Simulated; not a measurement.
Computed with PBE-D3(BJ)/def2-SVP. All species are isolated molecules in the gas phase. One relaxed conformer stands for a flexible species; it need not be the lowest.

Reference species: Si29H35-CH3 (neutral, multiplicity 1).

```json
{
 "LUMO": "-2.39 eV",
 "HOMO": "-6.14 eV",
 "HOMO–LUMO gap": "3.76 eV"
}
```

After one change: the LUMO stays essentially unchanged; the HOMO increases by 0.05 eV; the HOMO–LUMO gap falls by 0.06 eV.

Problem. Name the change that produced these shifts. The new species is one of these.
(A) Si29H34O (one Si=O double bond)
(B) Si29H35-vinyl
(C) Si29H35-NH2
(D) Si29H35-SH

Solution. B, Si29H35-vinyl
